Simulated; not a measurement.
Consider the homolysis of the F–Si bond: `C[SiH2][SiH](C)F` → F• + `C[SiH][SiH2]C`•.

Computed with an electronic-structure code on PBE0-D4/def2-TZVP structures; ΔE is electronic, products minus reactants. CBS: MP2 limit from def2 TZ/QZ plus the TZ coupled-cluster correction, frozen cores. This one scheme is used for every species, atoms too. DFT in def2-TZVPP. Open shells (•) are unrestricted, without spin–orbit coupling. Spin–orbit coupling would lower the free atoms: a little for F. Each species was taken in one conformer, which may not be the lowest.

```
             level  ΔE (eV)  difference from CCSD(T)/CBS
            PBE-D4     6.49                        -0.15
         r2SCAN-D4     6.39                        -0.25
        r2SCANh-D4     6.32                        -0.32
           ωB97M-V     6.59                        -0.05
            B2PLYP     6.48                        -0.16
              PBE0     6.29                        -0.35
           r2SCANh     6.31                        -0.33
           r2SCAN0     6.21                        -0.43
             BHLYP     6.18                        -0.46
RPA@PBE/def2-TZVPP     5.97                        -0.67
    MP2/def2-TZVPP     6.75                         0.11
SCS-MP2/def2-TZVPP     6.62                        -0.02
    MP2/def2-QZVPP     6.90                         0.26
SCS-MP2/def2-QZVPP     6.77                         0.13
      HF/CBS(def2)     4.97                        -1.67
     MP2/CBS(def2)     6.98                         0.34
       CCSD(T)/CBS     6.64                            0
```

Largest T1 diagnostic among the species: 0.013.

From PBE to PBE0 (25 % exact exchange), in def2-TZVPP and without D4, ΔE moves by −0.18 eV: exact exchange takes away binding that semilocal exchange gives to molecules. At CCSD(T), def2-SVP lies −0.66 eV from the extrapolated value and def2-TZVPP −0.23 eV: correlation converges slowly with the basis, and small sets miss more of it in the bonded molecule than in its fragments. In def2-TZVPP, CCSD(T) changes the Hartree–Fock value by +1.48 eV (the triples alone add +0.09 eV) and MP2 changes it by +1.82 eV; breaking electron pairs costs correlation energy, which Hartree–Fock lacks.

CCSD(T)/CBS has its own doubt, a few kJ/mol and more with outer-core shells, so smaller differences from it don't rank the levels.

Wall times of runs on species here (13 to 14 atoms): PBE0-D4/def2-TZVPP single point (2 runs), 1.9 to 7.5 s each on 2 to 4 threads, plus one NVIDIA H100 GPU for one of the runs; r2SCANh-D4/def2-TZVPP single point (2 runs), 2.9 to 8.5 s each on 2 to 4 threads, plus one NVIDIA H100 GPU for one of the runs; MP2/def2-QZVPP single point (2 runs), 9.5 to 14 s each on 2 to 4 threads, plus one NVIDIA H100 GPU for one of the runs; PBE0-D4/def2-TZVP vibrational analysis (2 runs), 1.8 to 2.8 min each on 2 to 4 threads, plus one NVIDIA H100 GPU for one of the runs. They ran on AMD EPYC 7R13 or AMD EPYC 9R45. The hosts and some GPUs were shared with other jobs. The program was a development build.
